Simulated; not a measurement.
Trial structure: [Ge(OH)4]+ (intended: bonds 4 Ge–O, 4 H–O), every atom displaced at random, sigma 0.40 A.

```xyz
9

O      0.1029     0.8024    -1.0452
Ge    -0.0116    -0.3488    -0.0552
O     -0.9097    -0.3405     0.7056
O     -0.1840    -0.8889    -1.4682
O      1.5391    -0.3691     1.4161
H      0.3767     1.7385    -2.0965
H     -0.8629     1.6688     2.1616
H     -2.0777    -1.7642    -0.3636
H      2.0270    -0.4983     0.7455
```
Charge +1, spin multiplicity 2.

Calculation: PBE0/def2-TZVP, unrestricted.

After 85 energy evaluations the energy has fallen by 716.0 kcal/mol and it rearranges. Against the start: No longer counted as bonds: O1–Ge2 (1.52 → 2.80 Å). Newly counted as bonds: O1–O4 (1.77 → 1.29 Å), O1–H6 (1.43 → 0.98 Å), Ge2–H7 (3.12 → 1.52 Å), O3–H8 (2.13 → 0.96 Å). The end point (Cs): minimum.

Final geometry:
```xyz
9

O      0.2327     0.4669    -1.8946
Ge    -0.1096    -0.1014     0.8295
O     -1.3571    -1.1319     0.2641
O      0.0339     1.1443    -0.8103
O      1.3754    -0.9384     0.6497
H      0.2874     1.1368    -2.6143
H     -0.3327     0.9899     1.8632
H     -2.2579    -0.9384     0.5469
H      2.1278    -0.6278     1.1659
```

Another start of this set ends 54.3 kcal/mol lower at this level (the intended structure, bonds 4 Ge–O, 4 H–O; C2). At the end point <S²> = 0.75. Bonds are judged by distance (1.2 times the sum of covalent radii, 1.32 for bridging hydrogen, 1.5 where pieces are held stiffly; atoms across a flat four-ring of two O, N, S or halogen bridges, and doubly bridged s-block atoms, are not joined).
